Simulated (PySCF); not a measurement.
A PySCF script (with the pyscf-properties extension) for the NMR shieldings of `O[SiH2][C@@H](Br)C1CCC1`, C5H11BrOSi, on a GFN2-xTB geometry:

```python
import basis_set_exchange as bse
import numpy as np
from pyscf import gto, dft
from pyscf.prop import nmr

atoms = """
O    -2.274399    1.486682    0.652171
Si   -2.471242   -0.014191    0.066707
C    -0.812365   -0.867340    0.446694
Br   -1.087487   -2.757005   -0.054516
C     0.388590   -0.337573   -0.296488
C     0.871595    1.056561    0.146133
C     2.299179    0.506778    0.285300
C     1.762094   -0.919204    0.090719
H    -2.958573    2.146107    0.587682
H    -3.542563   -0.721645    0.763078
H    -2.685029   -0.012473   -1.378517
H    -0.607069   -0.901343    1.517509
H     0.210907   -0.391556   -1.373210
H     0.732155    1.852926   -0.581291
H     0.433409    1.367966    1.092026
H     2.788290    0.701609    1.237459
H     2.958551    0.825202   -0.519275
H     1.729403   -1.495645    1.014254
H     2.254752   -1.516605   -0.673568
"""
names = dict.fromkeys(["O", "Si", "C", "Br", "H"], "pcSseg-1")
basis = {el: gto.basis.parse(bse.get_basis(n, elements=[el], fmt="nwchem")) for el, n in names.items()}
mol = gto.M(atom=atoms, basis=basis, charge=0, verbose=0)
mf = dft.RKS(mol, xc="PBE0")
mf.grids.level = 2
mf.grids.alignment = dft.numint.BLKSIZE   # the property module wants whole blocks of grid points
mf.conv_tol = 1e-9
mf.kernel()

calc = nmr.RKS(mf)   # GIAO
C = mf.mo_coeff
Co = C[:, mf.mo_occ > 0]
resp = mf.gen_response(singlet=True, hermi=2)
def vind(x):   # induced exchange potential for any number of trial vectors
    d = np.einsum("pi,xij,qj->xpq", C, 2 * x.reshape(-1, C.shape[1], Co.shape[1]), Co, optimize=True)
    return np.einsum("xpq,pi,qj->xij", resp(d - d.transpose(0, 2, 1)), C, Co, optimize=True).ravel()
mo1, _ = nmr.rhf.solve_mo1(calc, with_cphf=vind)
sigma = calc.kernel(mo1)
for i, s in enumerate(sigma):   # ppm
    w = np.linalg.eigvalsh((s + s.T) / 2)
    print("%2d %-2s iso %8.1f  s11 %8.1f  s22 %8.1f  s33 %8.1f" % (i, mol.atom_pure_symbol(i), w.mean(), *w))
```

Question: What are the results?

Answer: 
```
 0 O  iso    313.0  s11    282.3  s22    292.3  s33    364.5
 1 Si iso    372.7  s11    346.2  s22    351.3  s33    420.6
 2 C  iso    133.2  s11     99.0  s22    138.0  s33    162.7
 3 Br iso   2414.6  s11   1855.5  s22   2353.7  s33   3034.7
 4 C  iso    146.1  s11    130.0  s22    145.7  s33    162.5
 5 C  iso    159.7  s11    146.5  s22    150.9  s33    181.7
 6 C  iso    170.7  s11    161.9  s22    167.5  s33    182.6
 7 C  iso    155.9  s11    138.2  s22    148.4  s33    181.2
 8 H  iso     30.9  s11     22.0  s22     24.3  s33     46.3
 9 H  iso     26.8  s11     22.2  s22     26.5  s33     31.6
10 H  iso     27.0  s11     23.5  s22     26.3  s33     31.2
11 H  iso     28.4  s11     23.7  s22     27.4  s33     34.1
12 H  iso     29.1  s11     25.7  s22     29.8  s33     31.7
13 H  iso     29.4  s11     25.1  s22     28.0  s33     35.1
14 H  iso     29.6  s11     25.0  s22     30.5  s33     33.3
15 H  iso     29.8  s11     26.0  s22     26.6  s33     36.8
16 H  iso     29.7  s11     26.4  s22     26.8  s33     36.0
17 H  iso     29.8  s11     25.5  s22     30.7  s33     33.1
18 H  iso     29.2  s11     24.8  s22     28.1  s33     34.7
```

These numbers come from an equivalent density-fitted implementation of the same equations, which agrees with the script to about 0.01 ppm for H and up to a few tenths of a ppm for heavy atoms, so last digits may differ.

Relativistic effects, spin–orbit coupling among them, are left out; they matter for Br and for the light atoms bonded to it.

Size and cost of the density-fitted run: 222 basis functions, 69 s wall time on 1 thread of an Arm Neoverse V1, shared host; peak memory 1.1 GiB.
